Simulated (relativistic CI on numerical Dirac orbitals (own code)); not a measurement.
**Calculated levels, Cm⁶⁶⁺**

Method of calculation: Dirac-Coulomb-Breit CI, separate exchange-only KLI orbitals for each configuration, QED by a radiative potential, unscaled Slater integrals (own radial code, finite nucleus).

CI space (outside the closed core [Ar]): 3d10 4s2, 3d10 4s 4p, 3d10 4p2, 3d10 4s 4d, 3d10 4s 4f, 3d10 4d2, 3d10 4p 4d, 3d10 4f2, 3d10 4p 4f, 3d10 4d 4f, 3d10 4s 5s, 3d10 4s 5p, 3d10 4s 5d, 3d10 4s 5f, 3d10 4s 5g, 3d10 4s 6s, 3d10 4s 6p, 3d10 4s 6d, 3d10 4s 6f, 3d9 4s2 4p, 3d10 4s 7s, 3d9 4s2 4d, 3d9 4s2 4f, 3d9 4s2 5s, 3d9 4s2 5p, 3d9 4s2 5d. Double excitations out of closed p, d and f shells are left out; levels of such configurations are missing from the list, as are those of other unlisted configurations, and high levels can miss mixing partners. These lack a partner that the ground configuration has and come out too high: 3d9 4s2 4p, 3d9 4s2 4d, 3d9 4s2 4f, 3d9 4s2 5s, 3d9 4s2 5p.

| No. | Configuration | Term | J | E (Ry) | % | Lifetime (s) | jj configuration (%) |
| --- | --- | --- | --- | --- | --- | --- | --- |
| 1 | 3d10 4s2 | 1S | 0 | 0.0000 | 100 |  | closed (100) |
| 2 | 3d10 4s 4p | 3P° | 0 | 10.4177 | 100 |  | 4s 4p1/2 (100) |
| 3 | 3d10 4s 4p | 3P° | 1 | 11.2843 | 70 | 2.21e-11 | 4s 4p1/2 (100) |
| 4 | 3d10 4p2 | 3P | 0 | 23.6872 | 68 | 4.05e-12 | 4p1/2^2 (100) |
| 5 | 3d10 4s 4p | 3P° | 2 | 40.1162 | 100 | 2.97e-09 | 4s 4p3/2 (100) |
| 6 | 3d10 4s 4p | 1P° | 1 | 41.9195 | 70 | 1.53e-13 | 4s 4p3/2 (100) |
| 7 | 3d10 4p2 | 3P | 1 | 52.6250 | 100 | 2.00e-13 | 4p1/2 4p3/2 (100) |
| 8 | 3d10 4p2 | 1D | 2 | 52.7576 | 63 | 3.44e-13 | 4p1/2 4p3/2 (96) |
| 9 | 3d10 4s 4d | 3D | 1 | 57.6814 | 100 | 1.52e-13 | 4s 4d3/2 (100) |
| 10 | 3d10 4s 4d | 3D | 2 | 58.2414 | 70 | 1.21e-13 | 4s 4d3/2 (95) |
| 11 | 3d10 4s 4d | 3D | 3 | 63.6185 | 100 | 9.67e-13 | 4s 4d5/2 (100) |
| 12 | 3d10 4s 4d | 1D | 2 | 64.5334 | 69 | 7.44e-13 | 4s 4d5/2 (97) |
| 13 | 3d10 4p 4d | 3F° | 2 | 68.6271 | 75 | 7.12e-12 | 4p1/2 4d3/2 (100) |
| 14 | 3d10 4p 4d | 3D° | 1 | 70.5650 | 51 | 1.15e-13 | 4p1/2 4d3/2 (100) |
| 15 | 3d10 4p 4d | 3P° | 2 | 75.6409 | 48 | 8.96e-13 | 4p1/2 4d5/2 (100) |
| 16 | 3d10 4p 4d | 3F° | 3 | 75.7068 | 48 | 1.16e-12 | 4p1/2 4d5/2 (98) |
| 17 | 3d10 4s 4f | 3F° | 2 | 81.6577 | 100 | 1.17e-12 | 4s 4f5/2 (100) |
| 18 | 3d10 4s 4f | 3F° | 3 | 81.7753 | 71 | 1.52e-12 | 4s 4f5/2 (97) |
| 19 | 3d10 4p2 | 3P | 2 | 82.5795 | 65 | 1.02e-13 | 4p3/2^2 (99) |
| 20 | 3d10 4s 4f | 3F° | 4 | 83.4028 | 100 | 2.36e-12 | 4s 4f7/2 (100) |
| 21 | 3d10 4p2 | 1S | 0 | 83.5119 | 68 | 1.07e-13 | 4p3/2^2 (100) |
| 22 | 3d10 4s 4f | 1F° | 3 | 83.9333 | 69 | 1.92e-12 | 4s 4f7/2 (96) |
| 23 | 3d10 4p 4f | 3G | 3 | 93.1320 | 73 | 1.12e-12 | 4p1/2 4f5/2 (100) |
| 24 | 3d10 4p 4f | 3F | 2 | 93.8302 | 46 | 1.10e-12 | 4p1/2 4f5/2 (100) |
| 25 | 3d10 4p 4f | 3D | 3 | 95.2884 | 53 | 1.71e-12 | 4p1/2 4f7/2 (100) |
| 26 | 3d10 4p 4f | 3G | 4 | 95.3832 | 43 | 2.22e-12 | 4p1/2 4f7/2 (100) |
| 27 | 3d10 4p 4d | 3D° | 2 | 99.1235 | 52 | 8.93e-14 | 4p3/2 4d3/2 (99) |
| 28 | 3d10 4p 4d | 3P° | 0 | 99.4658 | 100 | 9.04e-14 | 4p3/2 4d3/2 (100) |
| 29 | 3d10 4p 4d | 3P° | 1 | 99.6059 | 58 | 8.97e-14 | 4p3/2 4d3/2 (100) |
| 30 | 3d10 4p 4d | 3F° | 3 | 99.7125 | 49 | 8.95e-14 | 4p3/2 4d3/2 (98) |

Energies count from the lowest computed level; ° marks odd parity; lifetimes are radiative, by E1, M1, E2, M2, E3 decay to levels of this space only; some are left blank where a channel outside the calculation adds to the decay or the decay crosses a small, uncertain gap. Filled j subshells are mostly left out of the jj labels.

The mean weight of the leading LS term, summed over parents, in these 30 levels is 73 %, and that of the leading jj configuration (from the same eigenvectors) 99 %, so jj coupling describes them better and the LS labels are nominal.

At this charge energies of transitions that change n are usually good to better than 1 %, and those within a shell (Δn = 0) to a few per cent.

LS names give the leading component of a level, which can be under half, so a name can repeat, a term be missing and a line seem to break the LS rules.

Timing: the run behind this took 1.8 s of wall time on one thread of Arm Neoverse V2. The host was shared, so the time is rough.
